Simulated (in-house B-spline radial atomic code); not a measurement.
Successive ionisation energies of uranium; each step leads to the configuration of the next row (after the last: [Kr] 4d10 4f5/2(5)). Dirac energy differences include first-order Breit, QED and recoil terms. NIST's values go from ground level to ground level; the uncertainty of those that are theory runs from under 0.1 % in few-electron ions to several per cent in heavy many-electron ones. Computed with a radial B-spline atomic code at the basis-set limit: Dirac-Hartree-Fock, jj configuration that fills j = l - 1/2 first, finite nuclei.

A number in brackets counts the electrons of a j subshell.

```tsv
ion	configuration	ionisation energy (eV)	tabulated value (eV)	tabulated kind	computed minus tabulated (eV)	highest orbital	largest mean radius (bohr)
U22+	[Xe] 4f14 5d3/2(2)	555.5	557	tabulated theory	-1.5	5d3/2	0.76373
U23+	[Xe] 4f14 5d3/2(1)	585.3	585	tabulated theory	0.3	5d3/2	0.7565
U24+	[Xe] 4f14	?	?	tabulated theory	?	?	?
U25+	[Kr] 4d10 4f14 5s2 5p1/2(2) 5p3/2(3)	?	?	tabulated theory	?	?	?
U26+	[Kr] 4d10 4f14 5s2 5p1/2(2) 5p3/2(2)	782.0	800	tabulated theory	-18.0	5p3/2	0.69894
U27+	[Kr] 4d10 4f14 5s2 5p1/2(2) 5p3/2(1)	814.8	840	tabulated theory	-25.2	5p3/2	0.69407
U28+	[Kr] 4d10 4f14 5s2 5p1/2(2)	916.1	930	tabulated theory	-13.9	5p1/2	0.63736
U29+	[Kr] 4d10 4f14 5s2 5p1/2(1)	953.4	970	tabulated theory	-16.6	5p1/2	0.63267
U30+	[Kr] 4d10 4f14 5s2	1050.4	1070	tabulated theory	-19.6	5s1/2	0.61599
U31+	[Kr] 4d10 4f14 5s1	1089.1	1110	tabulated theory	-20.9	5s1/2	0.61201
U32+	[Kr] 4d10 4f14	1290.5	1210	tabulated theory	80.5	4f7/2	0.35276
U33+	[Kr] 4d10 4f5/2(6) 4f7/2(7)	1353.5	1290	tabulated theory	63.5	4f7/2	0.35056
U34+	[Kr] 4d10 4f5/2(6) 4f7/2(6)	1417.5	1370	tabulated theory	47.5	4f7/2	0.34837
U35+	[Kr] 4d10 4f5/2(6) 4f7/2(5)	?	?	tabulated theory	?	?	?
U36+	[Kr] 4d10 4f5/2(6) 4f7/2(4)	1548.8	1520	tabulated theory	28.8	4f7/2	0.34403
U37+	[Kr] 4d10 4f5/2(6) 4f7/2(3)	1616.0	1590	tabulated theory	26.0	4f7/2	0.34188
U38+	[Kr] 4d10 4f5/2(6) 4f7/2(2)	1684.3	1670	tabulated theory	14.3	4f7/2	0.33974
U39+	[Kr] 4d10 4f5/2(6) 4f7/2(1)	1753.6	1750	tabulated theory	3.6	4f7/2	0.33761
U40+	[Kr] 4d10 4f5/2(6)	1845.4	1830	tabulated theory	15.4	4f5/2	0.33549
```

Problem. Fill in the row of U24+.

Solution. ionisation energy (eV): 717.3; tabulated value (eV): 730; computed minus tabulated (eV): -12.7; highest orbital: 5p3/2; largest mean radius (bohr): 0.70941.

Problem. Fill in the row of U25+.

Solution. ionisation energy (eV): 749.5; tabulated value (eV): 770; computed minus tabulated (eV): -20.5; highest orbital: 5p3/2; largest mean radius (bohr): 0.70391.

Problem. Fill in the row of U35+.

Solution. ionisation energy (eV): 1482.7; tabulated value (eV): 1440; computed minus tabulated (eV): 42.7; highest orbital: 4f7/2; largest mean radius (bohr): 0.3462.

Cost: 20 timed runs behind this needed 0.49 to 2.4 s of wall time each (median 0.91 s), on one thread (processor not recorded).
